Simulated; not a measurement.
Results of a calculation; reference values are marked as such.
Question: These are the eigenvalues of the occupied orbitals of an atom or ion with whole-number occupations (hartree). Level of theory: scalar-relativistic Kohn-Sham, PBE, spin-polarised, spherical densities, finite nucleus; Fermi nuclear charge, rms radius of each element as measured or else 0.836 A^(1/3) + 0.57 fm (a radial shooting solver on a logarithmic mesh with Libxc functionals).

orbital  eigenvalue
1s up     -7985.109
1s down   -7985.108
2s up     -1664.135
2s down   -1664.133
2p up     -1206.524
2p down   -1206.522
3s up     -451.5459
3s down   -451.5445
3p up     -330.2623
3p down   -330.2610
3d up     -263.5379
3d down   -263.5358
4s up     -132.5760
4s down   -132.5735
4p up     -93.42230
4p down   -93.42012
4d up     -68.09578
4d down   -68.09323
4f up     -45.49093
4f down   -45.48846
5s up     -36.53460
5s down   -36.52925
5p up     -23.34952
5p down   -23.34484
5d up     -13.95492
5d down   -13.95018
6s up      -7.90246
6s down    -7.88760
5f up      -5.48330
5f down    -5.47629
6p up      -4.10682
6p down    -4.08203
6d up      -1.43334
6d down    -1.40289
7s up      -1.13493
7s down    -1.10366
7p up      -0.38872
7p down    -0.35763
7d up      -0.02614

Which element is it, and in what charge state? The configuration may be excited. Open shells, if any, are filled with parallel spins first.

Answer: Z = 117, tennessine, charge 0: Ts in [Rn] 5f14 6d9 7s2 7p5 7d1. The list shows which subshells hold electrons but not how many an open one holds; the 1s level, -7985.1 hartree, gives Z - s = 126.4 by -(Z - s)^2/2, which with screening and relativity narrows Z to a few neighbours, and the depths of the outer levels then fix element, charge and occupations together.

Run time: the run behind this took 0.44 s on one thread (processor not recorded).
